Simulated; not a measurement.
Question: Predict a relaxed structure of cis-Ni(SCN)2(PH3)2 (C2H6N2NiP2S2), charge 0, singlet, at PBE-D4/def2-SVP.

Answer: 
```xyz
15

Ni    0.319    0.127    0.219
S     2.365    0.940   -0.332
C     1.506    2.379   -0.529
N     0.890    3.378   -0.694
S     0.725    0.280    2.447
C     1.063   -1.366    2.282
N     1.269   -2.526    2.164
P    -1.688   -0.328    0.830
H    -2.699   -0.696   -0.126
H    -2.406    0.703    1.510
H    -1.844   -1.403    1.758
P     0.147   -0.280   -1.882
H     0.372    0.820   -2.765
H    -1.072   -0.790   -2.450
H     1.053   -1.238   -2.431
```
Point group C2 (tolerance 0.1 Å). The metal has 4 neighbours: S 2.27 Å, S 2.27 Å, P 2.15 Å, P 2.15 Å. This is one stationary point.

Cost: the PBE-D4/def2-SVP relaxation behind this (15 atoms in its input) took 76 s (wall time) on 4 threads of Intel Xeon Platinum 8259CL. The host was shared, and the program was a development build.
